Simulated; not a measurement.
`O=C=NB(Cl)Cl` + CH₃NH₂ → `CNB(Cl)Cl` + `N=C=O` at 600 K and 1 bar (ligand exchange at a B–N bond).

Isolated molecules relaxed with PBE0-D4/def2-TZVP; ΔE leaves out vibrations. CCSD(T)/CBS is the MP2 limit (def2-TZVPP, def2-QZVPP) plus CCSD(T) − MP2 in def2-TZVPP, frozen cores. This one scheme is used for every species. Each species was taken in one conformer, which may not be the lowest.

```json
{"species": "`O=C=NB(Cl)Cl`", "CCSD(T)/CBS energy (Eh)": "-1112.39409", "H − E (kJ/mol)": "102.4", "S (J/(mol·K))": "413.7"}
{"species": "CH₃NH₂", "CCSD(T)/CBS energy (Eh)": "-95.75281", "H − E (kJ/mol)": "199.3", "S (J/(mol·K))": "283.8"}
{"species": "`CNB(Cl)Cl`", "CCSD(T)/CBS energy (Eh)": "-1039.64309", "H − E (kJ/mol)": "216.9", "S (J/(mol·K))": "412.4"}
{"species": "`N=C=O`", "CCSD(T)/CBS energy (Eh)": "-168.51995", "H − E (kJ/mol)": "83.3", "S (J/(mol·K))": "274.5"}
```

H − E and S are ideal-gas, rigid-rotor, harmonic terms from PBE0-D4/def2-TZVP, for one conformer and one mirror image of each species. 1 Eh = 2625.50 kJ/mol, R = 8.31446 J/(mol·K).

Problem. By hand: ΔE, ΔH, ΔS and ΔG.

Solution. ΔE = (-1039.64309) + (-168.51995) − (-1112.39409) − (-95.75281) = -0.01614 Eh = -42.4 kJ/mol. Δ(H − E) = 216.9 + 83.3 − 102.4 − 199.3 = -1.5, so ΔH = -43.9 kJ/mol. ΔS = 412.4 + 274.5 − 413.7 − 283.8 = -10.6 J/(mol·K). ΔG = -43.9 − 600 × (-10.6)/1000 = -37.5 kJ/mol.

Problem. By hand: the equilibrium constant, and the temperature at which ΔG would vanish if ΔH and ΔS stayed fixed.

Solution. log₁₀ K = −ΔG/(RT ln 10) = 3.3. ΔG = 0 at ΔH/ΔS = 4142 K, far beyond where these terms or the molecules hold.

The number of gas molecules stays the same, so ΔS is small and ΔH decides. A doubt of 5 kJ/mol in ΔE shifts log₁₀ K by 0.4 here. Other conformers and mirror images would add mixing entropy, several J/(mol·K) or more a flexible species. Modes under 60 cm⁻¹, often nearly free rotors, make the harmonic entropy too high. These are equilibria of isolated gas molecules and say nothing of rates. Largest T1 diagnostic: 0.018 (customary marks: 0.02 for closed shells, 0.045 for open ones).

Wall-clock times of runs on species here (4 to 9 atoms): PBE0-D4/def2-TZVPP single point (4 runs), 1.1 to 2.4 s each on 2 to 4 threads; MP2/def2-QZVPP single point (3 runs), 4.9 to 15 s each on 2 to 4 threads; PBE0-D4/def2-TZVP relaxation (4 runs), 4.4 to 45 s each on 2 to 4 threads; CCSD(T)/def2-QZVPP single point, 28 s on 2 threads; CCSD(T)/def2-TZVPP single point (4 runs), 3.2 to 94 s each on 2 to 4 threads; PBE0-D4/def2-TZVP vibrational analysis (4 runs), 16 to 92 s each on 2 to 4 threads. The processor was Arm Neoverse V2 (where recorded). Some hosts were shared, so the times are rough. The program was a development build.
